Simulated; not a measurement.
Results of a calculation; reference values are marked as such.
All-electron atom: the actinium ion Ac4+ in [Xe] 4f14 5d10 6p5 5f2 (not the ground configuration).

Code: a radial shooting solver on a logarithmic mesh with Libxc functionals. Model: scalar-relativistic Kohn-Sham, LDA (Slater exchange, Perdew-Wang correlation), spin-polarised, spherical densities, finite nucleus; open shells are filled with parallel spins first (spin-orbit coupling, left out, can overturn this in heavy ions); Fermi nuclear charge, rms radius 5.6697 fm.

Energy parts (eV):
total: -698582.53
kinetic: 809782.12
electron-nucleus: -1755780.57
Hartree: 259134.98
exchange-correlation: -11719.06

Orbitals (lengths in bohr, moments of r in powers of bohr; r(max) is where P^2 peaks; r(90%) holds 90 % of the orbital's charge):
orbital  occ.  eigenvalue (eV)  r(90%)    r(max)
1s up       1        -106946.2  0.0265  0.008625
1s down     1        -106946.2  0.0265  0.008625
2s up       1        -19776.18  0.0940   0.05084
2s down     1        -19776.15  0.0940   0.05084
2p up       3        -16630.76  0.0909   0.04304
2p down     3        -16630.72  0.0909   0.04304
3s up       1        -4957.732   0.228    0.1436
3s down     1        -4957.578   0.228    0.1436
3p up       3        -4076.394   0.238    0.1455
3p down     3        -4076.235   0.238    0.1455
3d up       5        -3268.518   0.223    0.1187
3d down     5        -3268.389   0.223    0.1187
4s up       1        -1257.274   0.484    0.3205
4s down     1        -1257.135   0.484    0.3205
4p up       3        -968.7719   0.524    0.3410
4p down     3        -968.6383   0.524    0.3410
4d up       5        -664.1510   0.559    0.3447
4d down     5        -664.0073   0.559    0.3447
4f up       7        -336.1395   0.590    0.3016
4f down     7        -335.9519   0.590    0.3016
5s up       1        -297.4279    1.01    0.6735
5s down     1        -296.8420    1.01    0.6733
5p up       3        -210.0732    1.15    0.7483
5p down     3        -209.3008    1.15    0.7478
5d up       5        -115.2682    1.41    0.8581
5d down     5        -114.1796    1.40    0.8564
5f up       2         -33.8039    2.49     1.229
5f down     0         -32.2053    2.52     1.217
6p up       3         -53.8031    2.65     1.712
6p down     2         -52.0679    2.67     1.715

The highest occupied level is 5f up at -33.804 eV. The density falls to 0.001 e/bohr^3 at r = 3.61 bohr.

Run time: the calculation behind this took 0.48 s on one thread (processor not recorded).
